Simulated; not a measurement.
A set of 12 reactions (redistribution), with CCSD(T)/CBS values in kJ/mol:

```tsv
reaction	ΔE
`[CH3][Ge]([CH3])([F])[Cl]` + `C[Se][SiH](O)F` → `C[Se][Ge]([CH3])([F])[Cl]` + `C[SiH](O)F`	-0.8
`OC[SiH2][SiH3]` + `O[SiH2][SnH2][Cl]` → `OC[SiH2]Cl` + `O[SiH2][SnH2][SiH3]`	-32.6
`C[S][Ge][Cl]` + `C[SiH2][GeH3]` → `[CH3][Ge][Cl]` + `CS[SiH2][GeH3]`	57.5
`[CH3][In]([NH2])[O][SiH3]` + `SC[O][SnH3]` → `[NH2][In]([SH])[O][SiH3]` + `CC[O][SnH3]`	-91.1
`F[C](=[Se])[InH2]` + `N[SiH2]S` → `N[SiH2][InH2]` + `FC(S)=[Se]`	82.9
`C=N[SiH](N)Cl` + `B[SiH2]Br` → `N[SiH](Cl)Br` + `B[SiH2]N=C`	15.5
`C[BH][GeH3]` + `CO[CH2][SbH2]` → `CB[CH2][SbH2]` + `C[O][GeH3]`	-159.3
`O[SiH2][O][GeH2][OH]` + `[SiH3][SiH3]` → `O[SiH2][SiH3]` + `[OH][GeH2][O][SiH3]`	37.2
`CC[O][GeH]([O]C)[O]C` + `C[SiH](O)F` → `C[O][GeH]([OH])[O]C` + `CCO[SiH](C)F`	-2.8
`B[SiH](F)Cl` + `O=C=[N][AlH][Cl]` → `B[SiH2]Cl` + `O=C=[N][Al]([F])[Cl]`	-37.9
`CN[SiH2]OC` + `CO[Si](N)(F)Cl` → `CN[SiH](Cl)OC` + `CO[SiH](N)F`	-8.5
`CC[O][InH][CH3]` + `[Cl][SnH3]` → `CC[O][In]([CH3])[Cl]` + `[SnH4]`	-41.5
```

Computed with an electronic-structure code on PBE0-D4/def2-TZVP structures; ΔE is electronic, products minus reactants. CCSD(T)/CBS is the MP2 limit (def2-TZVPP, def2-QZVPP) plus CCSD(T) − MP2 in def2-TZVPP, frozen cores. Functionals use def2-TZVPP. B3LYP here is the variant with VWN-RPA as its local correlation; programs differ in this. def2 core potentials past Kr. For Br, Ge, In, Sb, Se, Sn outer-core shells are correlated without core-valence functions, which leaves a few kJ/mol of doubt a bond. Scalar relativity is left out up to krypton. Each species was taken in one conformer, which may not be the lowest.

Question: Give the mean, mean absolute and largest difference (level minus CCSD(T)/CBS, kJ/mol) for: PBE-D4, r2SCAN-D4, PBE0-D4, B3LYP-D4, ωB97X-V, PBE, r2SCAN, PBE0, B3LYP, MP2/def2-TZVPP, SCS-MP2/def2-TZVPP, CCSD/def2-TZVPP, MP2/def2-QZVPP, HF/CBS(def2). (An estimate is asked.)

Answer: the program gave:
```csv
level,mean,mean absolute,largest
PBE-D4,0.9,6.8,-26.1
r2SCAN-D4,-0.1,3.6,-16.3
PBE0-D4,-0.4,4.1,-21.3
B3LYP-D4,-0.3,4.8,-19.8
ωB97X-V,-0.1,3.0,-12.4
PBE,0.9,6.7,-26.2
r2SCAN,-0.1,3.7,-16.3
PBE0,-0.3,4.0,-21.4
B3LYP,-0.2,5.2,-20.0
MP2/def2-TZVPP,-2.8,3.4,-14.6
SCS-MP2/def2-TZVPP,-2.4,2.6,-8.2
CCSD/def2-TZVPP,-1.3,2.1,-4.4
MP2/def2-QZVPP,-2.4,2.9,-14.8
HF/CBS(def2),-2.3,4.8,-24.3
```

The largest T1 diagnostic in the set is 0.018, for `F[C](=[Se])[InH2]` (customary mark 0.02).

CCSD(T)/CBS is a level of theory with its own doubt, and the functionals carry their triple-zeta basis error, so these figures describe this set and don't rank the functionals.

Wall times of runs on species here (5 to 20 atoms): PBE-D4/def2-TZVPP single point (47 runs), 0.71 to 14 s each on 2 to 6 threads, plus one NVIDIA H100 GPU for 9 of the runs; B3LYP-D4/def2-TZVPP single point (47 runs), 0.8 to 21 s each on 2 to 6 threads, plus one NVIDIA H100 GPU for 9 of the runs; MP2/def2-QZVPP single point (46 runs), 3.4 to 33 s each on 2 to 6 threads, plus one NVIDIA H100 GPU for 12 of the runs; PBE0-D4/def2-TZVP vibrational analysis (29 runs), 15 s to 2.9 min each on 2 to 4 threads, plus one NVIDIA H100 GPU for 2 of the runs. They ran on various AMD EPYC, Arm Neoverse and Intel Xeon processors (where recorded). Some hosts and some GPUs were shared, so the times are rough. The program was a development build.
